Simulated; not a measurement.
Sg+, configuration [Rn] 5f14 6d2 7s2 6f1 (not the ground configuration).

All-electron calculation, Dirac Kohn-Sham, PBE, spin-unpolarised, spherical densities, finite nucleus; open shells fill j = l - 1/2 first; Fermi nuclear charge, rms radius 5.97 fm (estimated from 0.836 A^(1/3) + 0.57 fm). Program: a radial shooting solver on a logarithmic mesh with Libxc functionals.

Energy parts (eV):
total: -1108725.37
kinetic: 1495463.20
electron-nucleus: -2988412.67
Hartree: 401320.66
exchange-correlation: -17096.56

Orbitals (lengths in bohr, moments of r in powers of bohr; <r^-3> diverges for s and p1/2; r(max) is where P^2 peaks):
\begin{tabular}{lrrrrrr}
orbital & occ. & eigenvalue (eV) & <r^-3> & r(max) & <r^4> & small-component weight \\ \hline
1s1/2 & 2 & -165131.7 & - & 0.006081 & 8.828e-08 & 1.79e-01 \\
2s1/2 & 2 & -32686.97 & - & 0.03845 & 0.00001101 & 4.35e-02 \\
2p1/2 & 2 & -31756.14 & - & 0.02596 & 5.923e-06 & 4.40e-02 \\
2p3/2 & 4 & -23785.45 & 59900 & 0.03692 & 0.00001509 & 3.45e-02 \\
3s1/2 & 2 & -8623.796 & - & 0.1098 & 0.0003930 & 1.52e-02 \\
3p1/2 & 2 & -8178.371 & - & 0.1004 & 0.0003217 & 1.53e-02 \\
3p3/2 & 4 & -6275.738 & 15850 & 0.1218 & 0.0006321 & 1.25e-02 \\
3d3/2 & 4 & -5577.499 & 2859 & 0.09254 & 0.0003853 & 1.24e-02 \\
3d5/2 & 6 & -5230.643 & 1995 & 0.09793 & 0.0004606 & 1.17e-02 \\
4s1/2 & 2 & -2389.227 & - & 0.2432 & 0.007492 & 5.83e-03 \\
4p1/2 & 2 & -2176.066 & - & 0.2377 & 0.007322 & 5.74e-03 \\
4p3/2 & 4 & -1646.310 & 4517 & 0.2774 & 0.01318 & 4.66e-03 \\
4d3/2 & 4 & -1312.577 & 788.5 & 0.2636 & 0.01279 & 4.44e-03 \\
4d5/2 & 6 & -1222.274 & 531.9 & 0.2741 & 0.01483 & 4.20e-03 \\
4f5/2 & 6 & -782.9110 & 141.7 & 0.2262 & 0.01285 & 3.85e-03 \\
4f7/2 & 8 & -756.9996 & 129.7 & 0.2307 & 0.01377 & 3.76e-03 \\
5s1/2 & 2 & -590.4313 & - & 0.4890 & 0.1150 & 2.12e-03 \\
5p1/2 & 2 & -498.6169 & - & 0.4958 & 0.1289 & 2.01e-03 \\
5p3/2 & 4 & -354.2761 & 1222 & 0.5727 & 0.2344 & 1.58e-03 \\
5d3/2 & 4 & -220.2846 & 187.6 & 0.5985 & 0.3350 & 1.35e-03 \\
5d5/2 & 6 & -199.3127 & 123.7 & 0.6214 & 0.3955 & 1.26e-03 \\
6s1/2 & 2 & -105.4500 & - & 1.001 & 2.431 & 5.56e-04 \\
6p1/2 & 2 & -75.6168 & - & 1.067 & 3.547 & 4.67e-04 \\
6p3/2 & 4 & -50.2276 & 199.3 & 1.273 & 7.767 & 3.17e-04 \\
5f5/2 & 6 & -46.9280 & 21.18 & 0.6977 & 1.348 & 8.02e-04 \\
5f7/2 & 8 & -43.2210 & 18.88 & 0.7122 & 1.526 & 7.65e-04 \\
7s1/2 & 2 & -18.5353 & - & 2.380 & 90.56 & 9.22e-05 \\
6d3/2 & 2 & -18.2555 & 16.66 & 1.619 & 33.36 & 1.59e-04 \\
6d5/2 & 0 & -16.4644 & 10.33 & 1.714 & 42.54 & 1.40e-04 \\
6f5/2 & 1 & -2.5093 & 0.04458 & 7.281 & 7716 & 6.21e-06 \\
6f7/2 & 0 & -2.5021 & 0.04300 & 7.314 & 7827 & 6.18e-06 \\
\end{tabular}

The highest occupied level is 6f5/2 at -2.509 eV. The configuration is held as typed, so some empty levels lie below it. The electron density at the nucleus is 2.053e+07 e/bohr^3. The density falls to 0.001 e/bohr^3 at r = 4.39 bohr.

Timing: the run behind this took 0.31 s of wall time on one thread (processor not recorded).
